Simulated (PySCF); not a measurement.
## What settings do to a single point of [Lu(NH3)2]3+

The sound run of [Lu(NH3)2]3+ (singlet in the valence; each metal's 4f electrons, 14 of them, lie in its core potential, out of spins and levels) uses PySCF 2.14.0, RKS PBE0, Lu lcecp-1-SVP with ECP60, N def2-SVP, H def2-SVP; non-relativistic Hamiltonian with scalar-relativistic core potentials where named; density fitting; no spin-orbit coupling, grid (50, 194), threshold 1e-8 Eh and 55 cycles, at the relaxed geometry:

```xyz
9

Lu    0.8241   -0.7640   -0.0002
N    -0.1331    0.1195    1.8858
H     0.4466    0.8184    2.3995
H    -1.0364    0.6232    1.7620
H    -0.3603   -0.5709    2.6338
N    -0.1260    0.1247   -1.8865
H     0.3706   -0.0942   -2.7773
H    -1.1013   -0.1792   -2.0956
H    -0.2010    1.1634   -1.9214
```

There Lu1 has a Mulliken charge of 2.04 e and the dipole about the centre of mass is 4.00 D. Each run below changes one thing and starts from free metal ions and neutral atoms unless it says otherwise; with 55 cycles, smearing, a level shift and second-order steps follow where DIIS fails, and their cycles count. Energy shifts count from the sound run. On f atoms grids over 110 angular points are at least (60, 302).

| change | outcome | cycles | energy shift (eV) | largest force component (eV/Å) | charge on Lu1 (e) | dipole about the centre of mass (D) |
| --- | --- | --- | --- | --- | --- | --- |
| all coordinates × 1.12 | converged | 10 | 2.07 | 3.49 | 2.08 | 4.34 |
| cycle limit 8 | not converged | 8 | – | – | – | – |

Problem. One further run converged with energy shift (eV) 117.12, largest force component (eV/Å) 352.36, charge on Lu1 (e) 3.06, dipole about the centre of mass (D) 3.66. Which change was it?
A. grid (40, 110)
B. start from a density of up to 30 smeared cycles (not counted)
C. H4 put 0.5 Å from Lu1, limit 83 cycles

Solution. C.

Problem. And the other changes listed?

Solution. 
```csv
change,outcome,cycles,energy shift (eV),largest force component (eV/Å),charge on Lu1 (e),dipole about the centre of mass (D)
"grid (40, 110)",converged,10,-0.0019,0.02,2.04,4.00
start from a density of up to 30 smeared cycles (not counted),converged,5,0.0000,0.02,2.04,4.00
```

Unsound on purpose, so not properties of the compound: H4 put 0.5 Å from Lu1, limit 83 cycles.

Forces carry noise of the integration grid, about 0.01 to 0.03 eV/Å.

An lcecp potential fixes the number of 4f electrons, so in runs with it no electron can move into or out of that shell.

Timing: 7 timed runs behind this (inputs of 9 atoms; 1 unconverged or failed) lasted 1.1 to 42 s of wall time each (median 2.9 s), on 2 threads of Intel Xeon 6975P-C (Granite Rapids). The hosts were shared with other jobs, which can slow a run.
